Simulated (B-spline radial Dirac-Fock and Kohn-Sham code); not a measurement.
# Cross section and asymmetry of the 6s subshell of Cf²⁺

System: the Cf²⁺ ion, configuration [Rn] 5f10. The computed 6s threshold is 78.99 eV; without correlation, outer thresholds are uncertain by 1 to 2 eV. With an open shell the threshold is an average over the terms of the final ion.

Input file task.json (cfg lists n, l and occupation; rrms is the nuclear radius in fm):

```json
{"items": [{
  "Z": 98,
  "q": 2,
  "cfg": [[1, 0, 2], [2, 0, 2], [2, 1, 6], [3, 0, 2], [3, 1, 6], [3, 2, 10], [4, 0, 2], [4, 1, 6], [4, 2, 10], [4, 3, 14], [5, 0, 2], [5, 1, 6], [5, 2, 10], [5, 3, 10], [6, 0, 2], [6, 1, 6]],
  "A": 251,
  "rrms": 5.8435,
  "do": ["binding", "quiet", "photo", "scan"],
  "hv": [21.22, 40.81, 150, 297.0, 600, 673.0, 1520.0, 4000, 13400.0, 15000, 27000.0, 40000, 67700.0, 80000, 126000.0, 128000.0]
}]}
```

Run with: `python xray_run.py task.json out`

Method: a relativistic central-field model (Hartree-Slater potential of the initial state, Latter tail, multipole expansion of the photon field, Dirac-Fock thresholds). Computed with a B-spline atomic structure program. Interchannel coupling and autoionising resonances are not included, so magnitudes near threshold are approximate.

```tsv
kinetic energy (eV)	σ (Mb)	β
1.5	0.196	-0.42
1.9	0.194	-0.43
2.3	0.191	-0.44
2.9	0.188	-0.45
3.7	0.184	-0.47
4.6	0.179	-0.49
5.7	0.174	-0.51
7.2	0.167	-0.54
9.0	0.159	-0.57
11.2	0.150	-0.61
14.0	0.140	-0.65
17.5	0.128	-0.70
21.9	0.115	-0.75
27.4	0.102	-0.79
34.2	0.0888	-0.82
42.8	0.0760	-0.82
53.5	0.0643	-0.79
66.9	0.0540	-0.70
83.7	0.0453	-0.54
104.7	0.0382	-0.33
130.9	0.0323	-0.09
163.6	0.0271	0.13
204.6	0.0224	0.35
255.8	0.0185	0.55
319.9	0.0151	0.73
400.0	0.0121	0.90
```

The cross section shows no minimum in this range. It is largest at the lowest energy, 0.196 Mb. β ranges from -0.82 (at 42.8 eV) to 0.90.
